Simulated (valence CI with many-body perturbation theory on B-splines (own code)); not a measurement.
**Fr⁸¹⁺: E2, M1, M2 decay**

Method: relativistic CI+MBPT: four valence electrons over a frozen Dirac-Fock core [He], a basis of 11 s, 11 p, 9 d, 7 f, 5 g, 2 h, 1 i functions for each j, with the one-electron correlation potential Σ1, the two-electron term Σ2, the three-electron term Σ3, Breit, model QED; selected CI, second order for the rest (own B-spline code, finite nucleus).

The last digits are not significant, and no measured levels were compared; by estimate large intervals hold to a few tenths of a per cent, small ones and those within an open d or f shell to about a per cent. Among the levels kept, up to 280 cm⁻¹ of a level comes from second order outside the variational space, and about a tenth of that is noise between levels of different J, which matters for small intervals.

Lines 1 to 50 of 61 in falling wavelength, among levels below 161900 × 10³ cm⁻¹, chosen from the decays that carry over 1 % of a level's rate. Wavelengths and rates use the calculated energies. Electric multipoles are in the length gauge, E1 and E2 with the static RPA response of the core. Weak lines are less certain than strong ones. Lines between different terms over intervals too small for the method are left out, as are lines whose strength nearly cancels. The highest levels of a list are the least certain.

Levels are named by their leading jj configuration (3d3/2^4 stands for four electrons in 3d with j = 3/2), which in mixed levels can hold well under half, so a name can repeat and another be missing. Letters in brackets count levels of one name in rising energy.

| λ vac (nm) | Upper | Lower | Type | A (s⁻¹) | Branch % |
| --- | --- | --- | --- | --- | --- |
| 0.4130 | (2s 2p1/2 2p3/2^2) J=2 [a] | (2s 2p1/2^2 2p3/2) J=2 | M1 | 1.85e+11 | 1.2 |
| 0.4085 | (2s^2 2p1/2 2p3/2) J=1 | (2s^2 2p1/2^2) J=0 | M1 | 1.64e+11 | 100.0 |
| 0.4062 | (2s^2 2p1/2 2p3/2) J=2 | (2s^2 2p1/2^2) J=0 | E2 | 1.78e+09 | 100.0 |
| 0.4032 | (2s^2 2p3/2^2) J=2 | (2s^2 2p1/2 2p3/2) J=2 | M1 | 1.27e+11 | 20.9 |
| 0.4010 | (2s^2 2p3/2^2) J=2 | (2s^2 2p1/2 2p3/2) J=1 | M1 | 1.26e+11 | 20.8 |
| 0.4006 | (2s^2 2p3/2 3d5/2) J=4 | (2s^2 2p1/2 3d5/2) J=3 | M1 | 9.08e+10 | 1.5 |
| 0.3908 | (2s^2 2p3/2^2) J=0 | (2s^2 2p1/2 2p3/2) J=1 | M1 | 2.68e+11 | 41.4 |
| 0.1004 | (2s 2p1/2^2 3p1/2) J=0 | (2s 2p1/2^2 2p3/2) J=1 | M1 | 3.24e+11 | 2.7 |
| 0.09972 | (2s^2 2p3/2 3p1/2) J=2 | (2s^2 2p3/2^2) J=0 | E2 | 1.49e+12 | 9.0 |
| 0.09955 | (2s^2 2p1/2 3p1/2) J=1 | (2s^2 2p1/2 2p3/2) J=2 | E2 | 3.87e+12 | 43.6 |
| 0.09955 | (2s^2 2p1/2 3p1/2) J=1 | (2s^2 2p1/2 2p3/2) J=2 | M1 | 2.75e+11 | 3.1 |
| 0.09953 | (2s 2p1/2^2 3p1/2) J=0 | (2s 2p1/2^2 2p3/2) J=2 | E2 | 7.70e+12 | 64.6 |
| 0.09941 | (2s^2 2p1/2 3p1/2) J=1 | (2s^2 2p1/2 2p3/2) J=1 | E2 | 3.87e+12 | 43.7 |
| 0.09908 | (2s^2 2p3/2 3p1/2) J=1 | (2s^2 2p3/2^2) J=2 | E2 | 3.91e+12 | 21.4 |
| 0.09908 | (2s^2 2p3/2 3p1/2) J=1 | (2s^2 2p3/2^2) J=2 | M1 | 2.74e+11 | 1.5 |
| 0.09908 | (2s^2 2p3/2 3p1/2) J=2 | (2s^2 2p3/2^2) J=2 | E2 | 5.41e+12 | 32.6 |
| 0.09903 | (2s^2 2p1/2 3p1/2) J=0 | (2s^2 2p1/2 2p3/2) J=2 | E2 | 7.68e+12 | 50.7 |
| 0.09889 | (2s^2 2p1/2 3p1/2) J=0 | (2s^2 2p1/2 2p3/2) J=1 | M1 | 3.19e+11 | 2.1 |
| 0.09380 | (2s 2p1/2 2p3/2 3p3/2) J=4 | (2s 2p1/2 2p3/2^2) J=2 [b] | E2 | 2.33e+11 | 2.3 |
| 0.09361 | (2s^2 2p3/2 3d5/2) J=4 | (2s 2p1/2 2p3/2^2) J=2 [b] | E2 | 9.02e+10 | 1.5 |
| 0.09294 | (2s 2p1/2 2p3/2 3p3/2) J=4 | (2s 2p1/2 2p3/2^2) J=3 | E2 | 1.82e+12 | 18.1 |
| 0.09286 | (2s 2p1/2 2p3/2 3p3/2) J=0 [b] | (2s 2p1/2 2p3/2^2) J=2 [b] | E2 | 4.47e+12 | 4.9 |
| 0.09285 | (2s 2p1/2 2p3/2 3p3/2) J=3 [a] | (2s 2p1/2 2p3/2^2) J=2 [a] | E2 | 2.53e+12 | 3.5 |
| 0.09285 | (2s^2 2p3/2 3p3/2) J=2 | (2s^2 2p3/2^2) J=0 | E2 | 1.60e+12 | 6.0 |
| 0.09276 | (2s 2p1/2 2p3/2 3p3/2) J=1 [d] | (2s 2p1/2 2p3/2^2) J=2 [b] | E2 | 2.52e+12 | 1.6 |
| 0.09276 | (2s^2 2p3/2 3d5/2) J=4 | (2s 2p1/2 2p3/2^2) J=3 | E2 | 7.42e+11 | 12.1 |
| 0.09271 | (2s 2p1/2 2p3/2 3p3/2) J=1 [d] | (2s 2p1/2 2p3/2^2) J=1 [a] | E2 | 2.28e+12 | 1.5 |
| 0.09270 | (2s 2p1/2^2 3p3/2) J=2 | (2s 2p1/2^2 2p3/2) J=2 | E2 | 2.60e+12 | 1.3 |
| 0.09266 | (2s^2 2p1/2 3p3/2) J=2 | (2s^2 2p1/2 2p3/2) J=2 | E2 | 2.75e+12 | 16.2 |
| 0.09265 | (2s^2 2p1/2 3p3/2) J=1 | (2s^2 2p1/2 2p3/2) J=2 | E2 | 1.98e+12 | 15.0 |
| 0.09262 | (2s 2p1/2 2p3/2 3p3/2) J=4 | (2s 2p1/2 2p3/2^2) J=2 [a] | E2 | 1.17e+11 | 1.2 |
| 0.09257 | (2s^2 2p3/2 3p3/2) J=3 | (2s^2 2p3/2^2) J=2 | E2 | 3.15e+12 | 12.5 |
| 0.09256 | (2s^2 2p3/2 3p3/2) J=1 | (2s^2 2p3/2^2) J=2 | E2 | 3.16e+12 | 11.6 |
| 0.09254 | (2s^2 2p1/2 3p3/2) J=2 | (2s^2 2p1/2 2p3/2) J=1 | E2 | 1.20e+12 | 7.0 |
| 0.09253 | (2s^2 2p1/2 3p3/2) J=1 | (2s^2 2p1/2 2p3/2) J=1 | E2 | 1.99e+12 | 15.1 |
| 0.09206 | (2s^2 2p3/2 3p3/2) J=0 | (2s^2 2p3/2^2) J=2 | E2 | 8.03e+12 | 24.1 |
| 0.09170 | (2s 2p1/2 2p3/2 3p3/2) J=0 [b] | (2s 2p1/2 2p3/2^2) J=2 [a] | E2 | 1.09e+12 | 1.2 |
| 0.09036 | (2s^2 2p3/2 3d5/2) J=4 | (2s^2 2p3/2^2) J=2 | M2 | 2.17e+11 | 3.5 |
| 0.07581 | (2s 2p1/2 2p3/2 3p3/2) J=3 [a] | (2s 2p1/2^2 2p3/2) J=2 | E2 | 1.15e+12 | 1.6 |
| 0.07566 | (2s 2p1/2 2p3/2 3p3/2) J=4 | (2s 2p1/2^2 2p3/2) J=2 | E2 | 2.04e+12 | 20.3 |
| 0.07553 | (2s^2 2p3/2 3d5/2) J=4 | (2s 2p1/2^2 2p3/2) J=2 | E2 | 2.35e+12 | 38.5 |
| 0.07548 | (2s 2p1/2 2p3/2 3p3/2) J=1 [d] | (2s 2p1/2^2 2p3/2) J=1 | E2 | 2.61e+12 | 1.7 |
| 0.07545 | (2s^2 2p1/2 3p3/2) J=2 | (2s^2 2p1/2^2) J=0 | E2 | 4.02e+12 | 23.6 |
| 0.07545 | (2s^2 2p1/2 3p3/2) J=1 | (2s^2 2p1/2^2) J=0 | M1 | 1.93e+11 | 1.5 |
| 0.07529 | (2s^2 2p3/2 3p3/2) J=3 | (2s^2 2p1/2 2p3/2) J=2 | E2 | 2.05e+12 | 8.1 |
| 0.07528 | (2s^2 2p3/2 3p3/2) J=1 | (2s^2 2p1/2 2p3/2) J=2 | E2 | 4.41e+12 | 16.2 |
| 0.07521 | (2s^2 2p3/2 3p3/2) J=3 | (2s^2 2p1/2 2p3/2) J=1 | E2 | 3.03e+12 | 12.0 |
| 0.07520 | (2s^2 2p3/2 3p3/2) J=1 | (2s^2 2p1/2 2p3/2) J=1 | E2 | 5.05e+11 | 1.9 |
| 0.07511 | (2s^2 2p3/2 3p3/2) J=2 | (2s^2 2p1/2 2p3/2) J=2 | E2 | 3.51e+12 | 13.2 |
| 0.07503 | (2s^2 2p3/2 3p3/2) J=2 | (2s^2 2p1/2 2p3/2) J=1 | E2 | 1.52e+12 | 5.7 |

The run behind this took 3.3 min of wall time on one thread of Arm Neoverse V2. The host was shared with other jobs, which can slow a run.
